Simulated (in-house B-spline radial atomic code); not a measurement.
Inner levels of mendelevium as electrons are removed. A shift is the extra binding of the orbital against the neutral atom ([Rn] 5f13 7s2). The density at the nucleus is averaged over the nuclear charge. Computed with a B-spline radial code for spherical atoms: Dirac-Hartree-Fock, average of the configuration, finite nuclei.

```csv
ion,configuration,shift of 4p1/2 (eV),shift of 4s1/2 (eV),shift of 3p1/2 (eV),radius of 4p1/2 (bohr),radius of 4s1/2 (bohr),radius of 3p1/2 (bohr),Σ<r²> (bohr²),change of density at nucleus (bohr⁻³)
Md33+,[Xe] 4f14,978.44,978.35,1013.49,0.26945,0.27267,0.11875,6.383,2632.4
Md34+,[Kr] 4d10 4f14 5s2 5p5,1026.31,1026.32,1064.78,0.26953,0.27253,0.11874,5.9781,2723.6
Md35+,[Kr] 4d10 4f14 5s2 5p4,1074.65,1074.74,1116.63,0.26938,0.27239,0.11872,5.5817,2809.5
Md36+,[Kr] 4d10 4f14 5s2 5p3,?,?,?,?,?,?,?,?
Md37+,[Kr] 4d10 4f14 5s2 5p2,1172.66,1172.94,1222.02,0.26905,0.27209,0.1187,4.8134,2963.7
Md38+,[Kr] 4d10 4f14 5s2 5p1,1222.34,1222.7,1275.55,0.26888,0.27193,0.11868,4.4409,3031.7
Md39+,[Kr] 4d10 4f14 5s2,1272.45,1272.91,1329.64,0.2687,0.27177,0.11867,4.0758,3092.8
Md40+,[Kr] 4d10 4f14 5s1,1326.06,1325.25,1387.41,0.26845,0.27187,0.11865,3.765,-15670
Md41+,[Kr] 4d10 4f14,1380.09,1377.99,1445.74,0.2682,0.27172,0.11863,3.4597,-34920.4
Md42+,[Kr] 4d10 4f13,1456.73,1454.62,1534.59,0.2673,0.27091,0.1186,3.3251,-33838.1
Md43+,[Kr] 4d10 4f12,1534.27,1532.12,1624.84,0.26639,0.27009,0.11857,3.1948,-32717.5
Md44+,[Kr] 4d10 4f11,?,?,?,?,?,?,?,?
Md45+,[Kr] 4d10 4f10,1692.02,1689.74,1809.54,0.26455,0.26843,0.11849,2.9465,-30362.2
Md46+,[Kr] 4d10 4f9,1772.21,1769.84,1903.97,0.26362,0.26758,0.11845,2.8281,-29127.2
Md47+,[Kr] 4d10 4f8,1853.28,1850.78,1999.77,0.26269,0.26673,0.11841,2.7133,-27854.1
Md48+,[Kr] 4d10 4f7,1935.21,1932.56,2096.93,0.26174,0.26587,0.11837,2.6019,-26542.7
Md49+,[Kr] 4d10 4f6,2017.99,2015.17,2195.45,0.2608,0.265,0.11832,2.4938,-25193.2
Md50+,[Kr] 4d10 4f5,2101.62,2098.6,2295.33,0.25984,0.26413,0.11827,2.3888,-23805.3
Md51+,[Kr] 4d10 4f4,2186.1,2182.85,2396.54,0.25889,0.26325,0.11822,2.2869,-22379.2
Md52+,[Kr] 4d10 4f3,2271.42,2267.91,2499.1,0.25793,0.26237,0.11817,2.1879,-20914.7
Md53+,[Kr] 4d10 4f2,2357.56,2353.77,2602.99,0.25697,0.26149,0.11812,2.0917,-19411.7
Md54+,[Kr] 4d10 4f1,?,?,?,?,?,?,?,?
Md55+,[Kr] 4d10,2532.33,2527.88,2814.73,0.25504,0.25971,0.118,1.9072,-16290.5
```

Task: Fill in the row of Md36+.

Result: shift of 4p1/2 (eV): 1123.43; shift of 4s1/2 (eV): 1123.62; shift of 3p1/2 (eV): 1169.05; radius of 4p1/2 (bohr): 0.26922; radius of 4s1/2 (bohr): 0.27224; radius of 3p1/2 (bohr): 0.11871; Σ<r²> (bohr²): 5.1936; change of density at nucleus (bohr⁻³): 2889.5.

Task: Fill in the row of Md44+.

Result: shift of 4p1/2 (eV): 1612.7; shift of 4s1/2 (eV): 1610.5; shift of 3p1/2 (eV): 1716.5; radius of 4p1/2 (bohr): 0.26548; radius of 4s1/2 (bohr): 0.26926; radius of 3p1/2 (bohr): 0.11853; Σ<r²> (bohr²): 3.0687; change of density at nucleus (bohr⁻³): -31559.

Task: Fill in the row of Md54+.

Result: shift of 4p1/2 (eV): 2444.54; shift of 4s1/2 (eV): 2440.43; shift of 3p1/2 (eV): 2708.2; radius of 4p1/2 (bohr): 0.256; radius of 4s1/2 (bohr): 0.2606; radius of 3p1/2 (bohr): 0.11806; Σ<r²> (bohr²): 1.9982; change of density at nucleus (bohr⁻³): -17870.4.

Timing: 24 timed runs behind this needed 0.61 to 2.2 s of wall time each (median 0.86 s), on one thread (processor not recorded).
